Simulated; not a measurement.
Species: U70+. Configuration: [Ne] 3s2 3p5.75 3d4 4d0.25 (fractional occupations, a model configuration). All-electron calculation, scalar-relativistic Kohn-Sham, LDA (Slater exchange, Perdew-Zunger correlation), spin-polarised, spherical densities, finite nucleus; open shells are filled with parallel spins first (spin-orbit coupling, left out, can overturn this in heavy ions); Fermi nuclear charge, rms radius 5.8571 fm. Program: a radial shooting solver on a logarithmic mesh with Libxc functionals.

Unscreened Slater integrals over Kohn-Sham orbitals (cm^-1). They are taken over the spin-up orbitals.

F0(4d,4d): 726770
F2(4d,4d): 366240
F4(4d,4d): 250390
F0(4d,3d): 917710
F2(4d,3d): 295950
F4(4d,3d): 153380
G0(4d,3d): 90915
G2(4d,3d): 121080
G4(4d,3d): 97095
F0(4d,3p): 890610
F2(4d,3p): 295570
G1(4d,3p): 75970
G3(4d,3p): 79169
F0(4d,3s): 893010
G2(4d,3s): 71994
F0(3d,3d): 1541100
F2(3d,3d): 797310
F4(3d,3d): 515980
F0(3d,3p): 1433700
F2(3d,3p): 687230
G1(3d,3p): 730610
G3(3d,3p): 490420
F0(3d,3s): 1445400
G2(3d,3s): 595340
F0(3p,3p): 1373500
F2(3p,3p): 683130
F0(3p,3s): 1380200
G1(3p,3s): 898780
F0(3s,3s): 1390300

Derived for the open shells (J is the average intra-shell exchange parameter used in DFT+U). 3p: J = F2/5 = 136600 cm^-1. 3d: Racah B = F2/49 - 5 F4/441 = 10420 cm^-1, C = 35 F4/441 = 40950 cm^-1, C/B = 3.93, F4/F2 = 0.647, J = (F2 + F4)/14 = 93810 cm^-1. 4d: Racah B = F2/49 - 5 F4/441 = 4635 cm^-1, C = 35 F4/441 = 19870 cm^-1, C/B = 4.29, F4/F2 = 0.684, J = (F2 + F4)/14 = 44050 cm^-1.

Time and hardware: the run behind this took 0.13 s of wall time on one thread (processor not recorded).
